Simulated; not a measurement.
Start from `[SiH3]C#CCBr` and change one atom or group to get `[SiH3]C#C[O][GeH3]`.

PBE0-D4/def2-TZVP geometries, multiplicity 1.

Scalar relativity is left out up to krypton.

```json
{"property": "LUMO energy (PBE/def2-TZVPP) / eV", "`[SiH3]C#CCBr`": "-2.16"}
{"property": "HOMO–LUMO gap (PBE/def2-TZVPP) / eV", "`[SiH3]C#CCBr`": "4.60"}
{"property": "size of the dipole moment (ωB97M-V/def2-TZVPP) / D", "`[SiH3]C#CCBr`": "1.47"}
{"property": "size of the dipole moment (B3LYP/def2-TZVPP) / D", "`[SiH3]C#CCBr`": "1.49"}
{"property": "LUMO energy (B3LYP/def2-TZVPP) / eV", "`[SiH3]C#CCBr`": "-1.43"}
{"property": "HOMO energy (B3LYP/def2-TZVPP) / eV", "`[SiH3]C#CCBr`": "-7.74"}
```

(1) What does the change do to each property? (An estimate is asked.)

Answers

(1) The program gave:
| property | `[SiH3]C#C[O][GeH3]` | shift |
| --- | --- | --- |
| LUMO energy (PBE/def2-TZVPP) / eV | -1.65 | 0.51 |
| HOMO–LUMO gap (PBE/def2-TZVPP) / eV | 4.15 | -0.45 |
| size of the dipole moment (ωB97M-V/def2-TZVPP) / D | 3.84 | 2.37 |
| size of the dipole moment (B3LYP/def2-TZVPP) / D | 3.78 | 2.29 |
| LUMO energy (B3LYP/def2-TZVPP) / eV | -0.98 | 0.45 |
| HOMO energy (B3LYP/def2-TZVPP) / eV | -6.77 | 0.97 |

With PBE0 the HOMO rises by 1.00 eV and the LUMO rises by 0.49 eV, so the gap narrows by about 0.51 eV. PBE moves the HOMO by 0.97 eV and ωB97M-V by 0.98 eV. Dipoles are sizes alone; their direction can turn.

B3LYP here is the variant with VWN-RPA as its local correlation; programs differ in this.

Spin–orbit coupling is left out; it splits and shifts lone-pair levels of the heavy atoms by tenths of an eV.

Positive LUMOs are unbound, so they and the gaps depend on the basis.

Wall-clock times of runs on species here (10 to 11 atoms): PBE0-D4/def2-TZVPP single point (2 runs), 4.1 s each; wB97M-V/def2-TZVPP single point (2 runs), 15 s each; PBE0-D4/def2-TZVP relaxation (2 runs), 26 to 34 s each. They ran on 4 threads of Arm Neoverse V1. The hosts were shared, so the times are rough. The program was a development build.
